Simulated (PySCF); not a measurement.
BCl2, SMILES [B](Cl)Cl (connectivity only; charge and spin as stated), charge +1, multiplicity 1. Heavy atoms are numbered as in [Cl:1][B:2][Cl:3].

The structure is a stationary point at B3LYP-D3(BJ)/def2-TZVP. The spin state was assumed, not searched. The isomer is the one that the SMILES or the coordinates give; other isomers of the formula were not compared.

Level of theory: PySCF with CAM-B3LYP/def2-TZVPD.

Mulliken values depend strongly on the basis, most of all with diffuse functions as here. ESP charges are fitted to the potential on shells at 1.4 to 2.0 van der Waals radii. Atomic charges (e), one atom of each kind:

```tsv
atom	Mulliken	meta-Löwdin	ESP fit	IAO
Cl1	0.15	…	0.45	0.33
B2	0.71	…	0.10	0.34
```

**Question.** What belongs in the gaps? (An estimate is asked for; the answer gives what the named calculation found.)

**Answer.** 
- Cl1, meta-Löwdin: 0.35
- B2, meta-Löwdin: 0.30
